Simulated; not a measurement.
Consider the formal exchange of groups at the Si–I bond: `N[Si](O)(O)I` + `C=C(F)S` → `N[Si](O)(O)F` + `C=C(S)I`.

Isolated molecules relaxed with PBE0-D4/def2-TZVP; ΔE leaves out vibrations. CCSD(T)/CBS is the MP2 limit (def2-TZVPP, def2-QZVPP) plus CCSD(T) − MP2 in def2-TZVPP, frozen cores. Functionals use def2-TZVPP. Elements past krypton have def2 core potentials. For I outer-core shells are correlated without core-valence functions, which leaves a few kJ/mol of doubt a bond. One conformer a species, not always the lowest.

`N[Si](O)(O)I`:

Cartesian coordinates in Å:
```
N 0.695 -0.804 -0.934
Si -0.045 0.219 0.193
O -0.979 1.315 -0.573
O -0.825 -0.785 1.215
I 1.449 1.638 1.527
H 1.110 -1.665 -0.618
H 1.198 -0.413 -1.714
H -1.614 0.952 -1.197
H -0.989 -0.457 2.101
```

`C=C(F)S`:

```xyz
7

C    -0.728   -0.177   -0.589
C     0.020    0.488    0.275
F    -0.334    1.709    0.689
S     1.523    0.035    1.054
H    -0.448   -1.163   -0.928
H    -1.637    0.274   -0.965
H     1.604   -1.166    0.464
```

`N[Si](O)(O)F`:

Cartesian coordinates in Å:
```
N -0.518 0.559 -1.155
Si -0.020 0.023 0.365
O 1.605 0.141 0.353
O -0.619 -1.459 0.677
F -0.554 0.871 1.603
H -1.473 0.469 -1.457
H -0.040 1.314 -1.617
H 2.043 0.221 1.202
H -0.424 -2.139 0.031
```

`C=C(S)I`:

```xyz
7

C    -0.954   -0.026   -0.122
C     0.334    0.270   -0.228
S     1.672   -0.397    0.673
I     1.000    1.695   -1.606
H    -1.294   -0.766    0.595
H    -1.697    0.458   -0.741
H     0.938   -1.235    1.430
```

| species | r2SCAN energy (Eh) |
| --- | --- |
| `N[Si](O)(O)I` | -795.09806 |
| `C=C(F)S` | -575.98974 |
| `N[Si](O)(O)F` | -597.15259 |
| `C=C(S)I` | -773.96904 |

**Question.** Work out ΔE.

**Answer.** ΔE = (-597.15259) + (-773.96904) − (-795.09806) − (-575.98974) = -0.03383 Eh = -21.2 kcal/mol. CCSD(T)/CBS gives -25.9 kcal/mol.

Largest T1 diagnostic among the species: 0.012.

In def2-TZVPP, CCSD(T) changes the Hartree–Fock value by −3.2 kcal/mol (the triples alone add −0.2 kcal/mol) and MP2 changes it by −5.0 kcal/mol. From PBE to PBE0 (25 % exact exchange), in def2-TZVPP and without D4, ΔE moves by −0.8 kcal/mol.

Wall-clock times of runs on species here (7 to 9 atoms): PBE0-D4/def2-TZVPP single point (4 runs), 1.1 to 3.4 s each; MP2/def2-QZVPP single point (4 runs), 7.5 to 22 s each; PBE0-D4/def2-TZVP relaxation (4 runs), 13 to 31 s each; CCSD(T)/def2-TZVPP single point (4 runs), 25 s to 3.5 min each; PBE0-D4/def2-TZVP vibrational analysis (4 runs), 61 s to 2 min each. They ran on 2 to 4 threads of Arm Neoverse V2 or Intel Xeon 6975P-C. The hosts were shared with other jobs. The program was a development build.
